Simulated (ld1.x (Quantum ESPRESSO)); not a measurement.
# terbium PAW: all-electron and pseudo phase curves

terbium (Tb), PAW, made with ld1.x (Quantum ESPRESSO) 7.5 (PBE, fully relativistic). Core [Kr] 4d10 4f8, reference 5s2 5p6 5d1 6s2 6p0. Waves: 5s (bound): rcut 2.25, rcutus 2.55 bohr; 6s (bound): rcut 2.25, rcutus 2.55 bohr; 5p (bound): rcut 2.00, rcutus 2.35 bohr; 6p (bound, empty): rcut 2.00, rcutus 2.35 bohr; 5d (bound): rcut 1.50, rcutus 2.10 bohr; 5d channel at 0.7 Ry: rcut 1.50, rcutus 2.10 bohr. Local part: all-electron potential smoothed inside 1.60 bohr (lloc = -2). Core correction: Bessel-smoothed model core inside 1.60 bohr. Augmentation charge: BESSEL, radius 1.55 bohr.

Open shells are filled in proportion to 2j + 1 (rel_dist='average').

The phase is arctan(r·u′/u) with u = r·R(r), unwrapped; energies in Ry, scanned from -6 to 5 Ry. A pole is an energy at which the radial function vanishes at the test radius. The pseudo phase is shifted by a multiple of π to meet the all-electron one at the reference energy, and phase errors are pseudo minus all-electron; the curves can meet again beyond the range given. Levels narrower than the energy grid can be missing from the lists of poles.

```tsv
channel	radius (bohr)	reference energy (Ry)	poles, all-electron	poles, pseudo	unbroken range about the reference energy with phases within 0.05 rad	phase error 1 Ry above the reference energy (rad)
s	2.74	-0.31	-3.69, 3.17	-3.69, 3.15	below 4.8	+0.002
p1/2	2.74	-0.11	-2.12, 4.35	-2.12, 4.81	the whole range	+0.011
p3/2	2.74	-0.09	-1.71, 4.83	-1.71	the whole range	+0.003
d3/2	2.74	-0.19	0.73	0.73	the whole range	+0.000
d5/2	2.74	-0.17	0.80	0.80	the whole range	+0.000
```

The ghost test of this file was not conclusive.

Phases in the s channel:

| E (Ry) | all-electron | pseudo |
| --- | --- | --- |
| -6.00 | 1.401 | 1.401 |
| -5.74 | 1.395 | 1.395 |
| -5.48 | 1.388 | 1.388 |
| -5.22 | 1.380 | 1.380 |
| -4.96 | 1.370 | 1.370 |
| -4.70 | 1.357 | 1.357 |
| -4.44 | 1.336 | 1.336 |
| -4.18 | 1.293 | 1.293 |
| -3.92 | 1.049 | 1.050 |
| -3.66 | -1.603 | -1.603 |
| -3.40 | -1.718 | -1.718 |
| -3.14 | -1.755 | -1.755 |
| -2.88 | -1.779 | -1.779 |
| -2.62 | -1.800 | -1.800 |
| -2.36 | -1.821 | -1.821 |
| -2.10 | -1.844 | -1.844 |
| -1.84 | -1.871 | -1.871 |
| -1.58 | -1.904 | -1.904 |
| -1.32 | -1.946 | -1.946 |
| -1.06 | -2.001 | -2.001 |
| -0.80 | -2.080 | -2.080 |
| -0.54 | -2.199 | -2.199 |
| -0.28 | -2.395 | -2.395 |
| -0.02 | -2.737 | -2.737 |
| 0.24 | -3.268 | -3.267 |
| 0.50 | -3.790 | -3.788 |
| 0.76 | -4.121 | -4.119 |
| 1.02 | -4.311 | -4.309 |
| 1.28 | -4.428 | -4.426 |
| 1.54 | -4.505 | -4.504 |
| 1.80 | -4.561 | -4.559 |
| 2.06 | -4.603 | -4.602 |
| 2.32 | -4.636 | -4.635 |
| 2.58 | -4.663 | -4.663 |
| 2.84 | -4.687 | -4.687 |
| 3.10 | -4.707 | -4.708 |
| 3.36 | -4.726 | -4.729 |
| 3.62 | -4.744 | -4.748 |
| 3.88 | -4.761 | -4.768 |
| 4.14 | -4.777 | -4.789 |
| 4.40 | -4.795 | -4.814 |
| 4.66 | -4.812 | -4.847 |
| 4.92 | -4.832 | -4.897 |

Time and hardware: the run behind this needed 3 s of wall time on one thread (processor not recorded).
